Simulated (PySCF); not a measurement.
Compound: C3H5F3OSi.
Geometry (PBE0-D3(BJ)/def2-SVP, Å), atoms numbered from 1 in this order:
```xyz
13
C3H5F3OSi angstrom
C      1.3905    1.5445    0.0174
C      0.4769    0.5906    0.1960
O     -0.7457    0.6200   -0.3582
Si    -1.7098   -0.5613   -1.0831
C      0.7238   -0.5923    1.1004
F      1.9519   -0.6062    1.6005
F     -0.1425   -0.6148    2.1143
F      0.5462   -1.7370    0.4148
H      1.1736    2.3906   -0.6356
H      2.3506    1.4914    0.5281
H     -2.8259    0.2092   -1.6891
H     -0.9336   -1.2811   -2.1323
H     -2.2355   -1.5206   -0.0735
```

All values: PBE0/pcSseg-1 and CAM-B3LYP/def2-SVPD (PySCF, non-relativistic), on one gas-phase PBE0-D3(BJ)/def2-SVP geometry that isn't relaxed in the solvent. The solvent is an IEF-PCM continuum (van der Waals radii × 1.2). Specific hydrogen bonds and non-electrostatic terms are outside this model.

Gas phase at PBE0/pcSseg-1: HOMO -7.63 eV, LUMO -0.40 eV, dipole 1.32 D.

What does the continuum do to the energy, the frontier levels and the dipole at PBE0/pcSseg-1 in dichloromethane and acetonitrile?

```json
{"solvent": "dichloromethane", "ε": "8.93", "E(solvent) − E(gas) (kcal/mol)": "-1.79", "polarisation term (kcal/mol)": "-1.93", "distortion of the solute (kcal/mol)": "0.14", "HOMO (eV)": "-7.56", "LUMO (eV)": "-0.32", "dipole (D)": "1.53"}
{"solvent": "acetonitrile", "ε": "35.69", "E(solvent) − E(gas) (kcal/mol)": "-2.06", "polarisation term (kcal/mol)": "-2.25", "distortion of the solute (kcal/mol)": "0.19", "HOMO (eV)": "-7.56", "LUMO (eV)": "-0.32", "dipole (D)": "1.56"}
```

The polarisation term is half the interaction of the solute with the surface charges that it induces; the rest is the cost of distorting the solute's density. The sum is the electrostatic part of solvation alone. From dichloromethane to acetonitrile the lowering changes by a factor 1.15, Onsager's factor (ε − 1)/(2ε + 1) by 1.14 and ε itself by 4.0.

Which radius a makes the point-dipole formula ΔE = −[(ε − 1)/(2ε + 1)]·μ²/a³ give the value in acetonitrile, with the gas-phase dipole?

μ = 0.519 au and |ΔE| = 0.00329 Eh give a = 1.80 Å; the farthest nucleus lies 3.30 Å from the centroid of the nuclei, so such a sphere wouldn't even hold the nuclei. The formula assumes a rigid point dipole at the centre of a sphere.

Give the dipole vector in the frame of the coordinates (D, pointing from negative to positive charge), gas and acetonitrile.

Gas (-0.14, 0.48, -1.22), solvent (-0.04, 0.61, -1.44). Its length changes by +18 % and its direction by 5°.

Which Mulliken charges (PBE0/pcSseg-1) respond most in acetonitrile (means over atoms taken as equivalent)?

```json
{"atoms": "C2", "environment": "vinylic carbon bearing oxygen", "gas (e)": "+0.034", "solvent (e)": "+0.020", "change": "-0.014"}
{"atoms": "H9", "environment": "vinylic hydrogen", "gas (e)": "+0.141", "solvent (e)": "+0.155", "change": "+0.014"}
{"atoms": "H10", "environment": "vinylic hydrogen", "gas (e)": "+0.143", "solvent (e)": "+0.157", "change": "+0.014"}
{"atoms": "O3", "environment": "silyl ether oxygen", "gas (e)": "-0.631", "solvent (e)": "-0.642", "change": "-0.011"}
{"atoms": "F6/F7/F8", "environment": "fluorine of a CF3 group", "gas (e)": "-0.263", "solvent (e)": "-0.267", "change": "-0.004"}
{"atoms": "C5", "environment": "CF3 carbon", "gas (e)": "+0.830", "solvent (e)": "+0.833", "change": "+0.003"}
```

Gas phase at CAM-B3LYP/def2-SVPD: HOMO -9.05 eV, LUMO 0.56 eV, dipole 1.46 D.

What does the continuum do to the energy, the frontier levels and the dipole at CAM-B3LYP/def2-SVPD in acetonitrile?

```tsv
solvent	ε	E(solvent) − E(gas) (kcal/mol)	polarisation term (kcal/mol)	distortion of the solute (kcal/mol)	HOMO (eV)	LUMO (eV)	dipole (D)
acetonitrile	35.69	-1.93	-2.15	0.22	-8.93	0.69	1.78
```

How does the static polarisability (CAM-B3LYP/def2-SVPD, frozen core, with the continuum's full static response) change?

```tsv
medium	isotropic (au)	principal values (au)	⟨r²⟩ of the electrons (bohr²)
gas	70.0	57.0, 67.3, 85.7	1105.6
acetonitrile	90.5	76.1, 85.6, 109.7	1104.8
```

The isotropic value in acetonitrile is 1.29 times the gas-phase one; no cavity-field correction is applied. ⟨r²⟩ is taken about the centre of nuclear charge.

The run took 20 s wall on Arm Neoverse V1, one thread, on a shared host, and the process peaked at 0.95 GiB of memory. This is the whole shielding run at PBE0/pcSseg-1 in acetonitrile, SCF included.
